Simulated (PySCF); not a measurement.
Spinor energies of Md⁵⁶⁺ (mendelevium, charge +56)

Start: [Kr] 4d9; 4d3/2 filled at m_j = -1/2, +1/2, +3/2; 4d5/2 filled at m_j = -5/2, -3/2, -1/2, +1/2, +3/2, +5/2. Calculated with PySCF 2.14 in an even-tempered Gaussian basis (16 s from 9.2 bohr⁻², ratio 2.8; 14 p from 12 bohr⁻², ratio 2.8; 9 d from 12 bohr⁻², ratio 2.8; 3 f from 51 bohr⁻², ratio 3): generalised Hartree-Fock with the X2C-1e Hamiltonian and a Gaussian nucleus; one run each with spin-orbit coupling (SO) screened by Boettger's factors, then bare. This is a chosen level, not necessarily the ground level.

```
spinor shell  electrons  ε, screened SO (eV)  ε, bare SO (eV)  weight of nominal j (bare SO)  rms radius, bare SO (bohr)
       1s1/2          2            -149375.4        -149368.0                          1.000                      0.0131
       2s1/2          2             -31551.1         -31548.8                          1.000                      0.0534
       2p1/2          2             -30602.6         -30737.6                          1.000                      0.0441
       2p3/2          4             -24456.3         -24427.8                          1.000                      0.0552
       3s1/2          2             -10434.6         -10433.9                          1.000                       0.136
       3p1/2          2             -10006.1         -10037.8                          1.000                       0.128
       3p3/2          4              -8509.7          -8502.6                          1.000                       0.149
       3d3/2          4              -7870.9          -7891.0                          1.000                       0.128
       3d5/2          6              -7586.2          -7574.2                          1.000                       0.133
       4s1/2          2              -4659.5          -4659.3                          1.000                       0.281
       4p1/2          2              -4460.8          -4471.0                          1.000                       0.277
       4p3/2          4              -3974.4          -3972.1                          1.000                       0.316
       4d3/2          3              -3690.9          -3697.5                          1.000                       0.296
       4d5/2          6              -3597.6          -3593.7                          1.000                       0.306
```

| quantity | screened SO | bare SO |
| --- | --- | --- |
| E (hartree) | -33429.42107 | -33437.76097 |
| M_J | 3/2 | 3/2 |
| ⟨J²⟩ | 3.750 | 3.750 |
| ⟨L²⟩ | 6.370 | 6.391 |
| ⟨S²⟩ | 1.119 | 1.140 |

Each row is a mean over spinors that exchange with the open shell spreads, by up to 19.383 eV (4p1/2).

Breit and QED terms are absent; they matter most for the inner s and p1/2 levels.

Densities and radii are taken from the X2C orbitals without a picture-change correction, which distorts them close to the nucleus.
